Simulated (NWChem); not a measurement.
System: Al2H4F2; SMILES of its parts [F][AlH2].[F][AlH2]

```xyz
8

Al     0.0000    -1.4197     0.0000
Al     0.0000     1.4197     0.0000
F      1.1804     0.0000     0.0000
H      0.0000    -2.1049     1.4197
H      0.0000    -2.1049    -1.4197
F     -1.1804     0.0000     0.0000
H      0.0000     2.1049     1.4197
H      0.0000     2.1049    -1.4197
```
Atoms are numbered in this order, from 1.

Program: NWChem. Coordinates come from a PBE0/def2-SVP optimisation. Field at 589 nm.

### Question
What does the run give for B3LYP/def2-SVP? Quantities: isotropic polarisability (bohr³); anisotropy (bohr³).

### Answer
The isotropic polarisability (bohr³) is 44.9 and the anisotropy (bohr³) is 17.7.
